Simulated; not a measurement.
# Ligand exchange: BH(CH3)2 + C2HCl3Si → BH(CH3)Cl + C3H4Cl2Si

Species: BH(CH3)2, singlet; C2HCl3Si `C#C[Si](Cl)(Cl)Cl`, singlet; BH(CH3)Cl, singlet; C3H4Cl2Si `C#C[Si](C)(Cl)Cl`, singlet. The partners trade CH3 for Cl: B–CH3 and Si–Cl bonds give way to B–Cl and Si–CH3.

Shapes, held fixed at every level: PBE0-D4/def2-TZVP. Programs: an electronic-structure code. The zero-point and thermal change to 298 K, harmonic and unscaled (PBE0-D4/def2-TZVP), is +0.9 kJ/mol.

```json
{"level": "SPW92/def2-TZVPP", "kind": "LDA", "ΔH(298 K) (kJ/mol)": "-18.9", "less CCSD(T)/CBS estimate": "-1.6"}
{"level": "PBE-D4/def2-TZVPP", "kind": "GGA", "ΔH(298 K) (kJ/mol)": "-18.1", "less CCSD(T)/CBS estimate": "-0.8"}
{"level": "r2SCAN-D4/def2-TZVPP", "kind": "meta-GGA", "ΔH(298 K) (kJ/mol)": "-16.9", "less CCSD(T)/CBS estimate": "+0.4"}
{"level": "B3LYP-D4/def2-TZVPP", "kind": "global hybrid", "ΔH(298 K) (kJ/mol)": "-16.3", "less CCSD(T)/CBS estimate": "+1.0"}
{"level": "PBE0-D4/def2-TZVPP", "kind": "global hybrid", "ΔH(298 K) (kJ/mol)": "-17.4", "less CCSD(T)/CBS estimate": "-0.1"}
{"level": "B2PLYP/def2-TZVPP", "kind": "double hybrid", "ΔH(298 K) (kJ/mol)": "-18.1", "less CCSD(T)/CBS estimate": "-0.8"}
{"level": "MP2/def2-SVP", "kind": "perturbation theory", "ΔH(298 K) (kJ/mol)": "-27.1", "less CCSD(T)/CBS estimate": "-9.8"}
{"level": "CCSD(T)/CBS estimate", "kind": "coupled cluster or CI", "ΔH(298 K) (kJ/mol)": "-17.3", "less CCSD(T)/CBS estimate": "0.0"}
```

The highest level, CCSD(T)/CBS estimate, gives ΔH(298 K) = -17.3 kJ/mol; the levels span -27.1 to -16.3. The column of differences is taken from that level and isn't an error. No measured value is set beside it here. The CBS estimate extrapolates MP2 from def2-TZVPP and def2-QZVPP and adds CCSD(T) − MP2 in the triple-zeta set, cores frozen.

Timing: 32 of the runs behind this (inputs of 7 to 10 atoms) took 0.8 s to 3.4 min of wall time each (median 3.4 s), on 2 to 4 threads of Arm Neoverse V2 (where recorded). Of these: PBE-D4/def2-TZVPP single point (4 runs), 1.8 to 3.6 s each; PBE0-D4/def2-TZVPP single point (4 runs), 1.9 to 6 s each; r2SCAN-D4/def2-TZVPP single point (4 runs), 2.8 to 7 s each; PBE0-D4/def2-TZVP vibrational analysis (4 runs), 52 s to 3.4 min each. This isn't a like-for-like benchmark. Some hosts were shared, so the times are rough. The program was a development build.
